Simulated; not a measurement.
Reactions of C2H4OS2, SMILES `S=COCS`.

Gas-phase electronic energies from the program, PBE0-D4/def2-TZVP geometries. CCSD(T)/CBS is the MP2 limit (def2-TZVPP, def2-QZVPP) plus CCSD(T) − MP2 in def2-TZVPP, frozen cores. This one scheme is used for every species. Functionals use def2-TZVPP. def2 core potentials past Kr. For In outer-core shells are correlated without core-valence functions, which leaves a few kJ/mol of doubt a bond. One conformer a species, not always the lowest.

```tsv
reaction	CCSD(T)/CBS(def2) (eV)
`S=COCS` + `[NH2][InH2]` → `S=C[NH][InH2]` + `OCS`	-0.49
`S=COCS` + `CCN` → `CCNC=S` + `OCS`	-0.50
`S=COCS` + `OB[SiH3]` → `[SiH3]BOCS` + `OC=S`	0.06
`S=COCS` + `CCCCCC` → `CCCCCCCS` + `OC=S`	?
```

Fill in the missing values. (Best estimate.)

The program gave: `S=COCS` + `CCCCCC` → `CCCCCCCS` + `OC=S`: -0.40 eV.

Largest T1 diagnostic: 0.018, for `S=C[NH][InH2]`.

Wall-clock times of runs on species here: PBE0-D4/def2-TZVP vibrational analysis (6 runs), 22 s to 1.7 min each. They ran on 2 to 4 threads of various Arm Neoverse and Intel Xeon processors (where recorded). Some shared hosts; development build.
